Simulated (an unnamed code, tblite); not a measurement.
Series GaH2X: vertical IE (eV) at several levels, gas phase, relaxed structures; the unnamed code, xTB through tblite. Raw xTB energies of ions are shifted by several eV. The structures are stationary points that may keep the symmetry of their start. Remarks come from the PBE and PBE0 runs and from stability tests at other levels; not every state was tested. HOMO above LUMO (over both spins in singlets and doublets, within one spin in higher multiplets; at PBE or PBE0), or a gap under 0.15 eV within one spin, warns that the state may not be the lowest or that an electron is smeared out.

```tsv
species	state	geometry	GFN1-xTB	PBE-D4/def2-TZVP	r2SCAN-D4/def2-TZVP	PBE0-D4/def2-TZVP	remarks
GaH2(OMe) (CH5GaO)	singlet to doublet	B3LYP-D4/def2-TZVP	15.10	9.89	9.98	10.08	gap within one spin near zero at PBE or PBE0 (+1 doublet)
GaH2(SMe) (CH5GaS)	singlet to doublet	PBE0-D4/def2-TZVP	14.47	9.22	9.21	9.23	–
GaH2Et (C2H7Ga)	singlet to doublet	PBE0-D4/def2-SVP	14.08	9.42	9.45	9.59	–
GaH2(CH2SiH3) (CH7GaSi)	singlet to doublet	PBE0-D4/def2-SVP	14.13	9.74	9.82	9.98	gap within one spin near zero at PBE or PBE0 (+1 doublet)
GaH2(OEt) (C2H7GaO)	singlet to doublet	r2SCAN-D4/def2-SVP	14.83	9.66	9.76	9.89	–
GaH2(NMe2) (C2H8GaN)	singlet to doublet	r2SCAN-D4/def2-SVP	13.17	8.24	8.14	8.20	–
```

**Question.** Estimate the rows for GaH2(nPr) (C3H9Ga) (singlet to doublet, PBE0-D4/def2-SVP geometry); GaH2(iPr) (C3H9Ga) (singlet to doublet, PBE0-D4/def2-SVP geometry).

**Answer.** 
```csv
species,state,geometry,GFN1-xTB,PBE-D4/def2-TZVP,r2SCAN-D4/def2-TZVP,PBE0-D4/def2-TZVP
GaH2(nPr) (C3H9Ga),singlet to doublet,PBE0-D4/def2-SVP,14.01,9.30,9.34,9.49
GaH2(iPr) (C3H9Ga),singlet to doublet,PBE0-D4/def2-SVP,13.67,8.96,8.99,9.13
```

Over the 8 species that have every level, the mean is 14.18 at GFN1-xTB, 9.30 at PBE-D4/def2-TZVP, 9.34 at r2SCAN-D4/def2-TZVP, 9.45 at PBE0-D4/def2-TZVP.

Run times: r2SCAN-D4/def2-SVP relaxation in the unnamed code (2 runs, 11 to 12 atoms), 6.5 s to 1.8 min each on 4 threads. The times give a sense of scale. The hosts were shared with other jobs. The unnamed code was a development build.
